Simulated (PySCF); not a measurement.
Positional isomers: benzothiophene ethynyl+boryl. All species are isolated molecules in the gas phase. One relaxed conformer stands for each flexible species; it need not be the lowest. Strings in code marks are SMILES.

The four lowest singlet excitations (Tamm–Dancoff). Level of theory: PySCF with ωB97X-D3(BJ)/def2-TZVP // PBE0-D3(BJ)/def2-SVP. Excitations are Tamm–Dancoff values on a coarser integration grid. The basis has no diffuse functions, so Rydberg states are missing or too high.

```csv
state,energy (eV),wavelength (nm),oscillator strength
S1,4.30,288,0.108
S2,4.42,280,0.044
S3,5.58,222,0.124
S4,5.59,222,0.669
```

Identify which member gives these states.
A. `Bc1cc(C#C)c2ccsc2c1`
B. `Bc1c(C#C)ccc2sccc12`
C. `Bc1cc2ccsc2cc1C#C`
D. `Bc1cc(C#C)cc2ccsc12`

D, `Bc1cc(C#C)cc2ccsc12`
